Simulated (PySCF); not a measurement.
# Spin–spin coupling constants

Molfile (atoms numbered from 1):
```
C6H6O2
     RDKit          3D

 14 14  0  0  0  0  0  0  0  0999 V2000
   -2.0945   -0.2431   -0.4860 C   0  0  0  0  0  0  0  0  0  0  0  0
   -1.1630    0.7255    0.1966 C   0  0  0  0  0  0  0  0  0  0  0  0
   -1.5625    1.7458    0.7154 O   0  0  0  0  0  0  0  0  0  0  0  0
    0.2740    0.3764    0.2084 C   0  0  0  0  0  0  0  0  0  0  0  0
    0.9587   -0.7575   -0.3502 C   0  0  0  0  0  0  0  0  0  0  0  0
    2.2733   -0.5824   -0.0502 C   0  0  0  0  0  0  0  0  0  0  0  0
    2.4482    0.5652    0.6466 O   0  0  0  0  0  0  0  0  0  0  0  0
    1.2495    1.1373    0.7992 C   0  0  0  0  0  0  0  0  0  0  0  0
   -2.0240   -1.2388   -0.0202 H   0  0  0  0  0  0  0  0  0  0  0  0
   -1.8176   -0.3600   -1.5458 H   0  0  0  0  0  0  0  0  0  0  0  0
   -3.1235    0.1285   -0.4121 H   0  0  0  0  0  0  0  0  0  0  0  0
    0.5277   -1.5899   -0.9017 H   0  0  0  0  0  0  0  0  0  0  0  0
    3.1712   -1.1599   -0.2532 H   0  0  0  0  0  0  0  0  0  0  0  0
    1.2061    2.0777    1.3421 H   0  0  0  0  0  0  0  0  0  0  0  0
  1  2  1  0
  2  3  2  0
  2  4  1  0
  4  5  1  0
  5  6  2  0
  6  7  1  0
  7  8  1  0
  8  4  2  0
  1  9  1  0
  1 10  1  0
  1 11  1  0
  5 12  1  0
  6 13  1  0
  8 14  1  0
M  END
```

Method: B3LYP/pcJ-1 (without the spin–dipole term)//PBE0-D3(BJ)/def2-SVP, PySCF; isolated molecule, single conformer, non-relativistic. Couplings are averaged over pairs made equivalent by symmetry, fast rotation or ring inversion, so a value needn't be that of the named pair in this geometry, while other rotamers aren't included; one pair stands for each set, and the list holds a selection of those of at least 0.8 Hz over up to four bonds, among pairs with at least one C or H atom (others weren't computed).

Isotopes: $^{13}$C, $^{1}$H, $^{17}$O. Couplings to quadrupolar nuclei such as 17O and 33S are rarely resolved in practice.

```tsv
pair	bonds	J (Hz)
C1, C2	1	45.5
C1, H9	1	134.2
C2, O3	1	32.9
C2, C4	1	64.7
C4, C5	1	?
C4, C8	1	75.0
C5, C6	1	76.0
C5, H12	1	184.4
C6, O7	1	?
C6, H13	1	214.5
O7, C8	1	?
C8, H14	1	?
C1, O3	2	?
C1, C4	2	18.3
C2, C8	2	?
C2, H9	2	?
C4, O7	2	?
C4, H12	2	4.7
C5, O7	2	1.6
C6, C8	2	1.9
C6, H12	2	11.1
O7, H13	2	-20.9
C1, C8	3	2.1
C2, O7	3	-1.1
C6, H14	3	8.8
H12, H13	3	2.4
```

Question: Estimate the withheld couplings, with signs.

Answer: 
- $^{1}J$(C4,C5) = 54.6 Hz (bond length 1.438 Å)
- $^{1}J$(C6,O7) = 27.2 Hz (bond length 1.354 Å)
- $^{1}J$(O7,C8) = 27.2 Hz (bond length 1.337 Å)
- $^{1}J$(C8,H14) = 219.6 Hz (bond length 1.087 Å, sp2 carbon)
- $^{2}J$(C1,O3) = -2.1 Hz (angle at C2 122°)
- $^{2}J$(C2,C8) = 4.4 Hz (angle at C4 124°)
- $^{2}J$(C2,H9) = -5.5 Hz
- $^{2}J$(C4,O7) = 1.6 Hz (angle at C8 111°)

The B3LYP/pcJ-1 indirect spin-spin coupling run behind this (14 atoms in its input) needed 52 s (wall time) on one thread (processor not recorded).
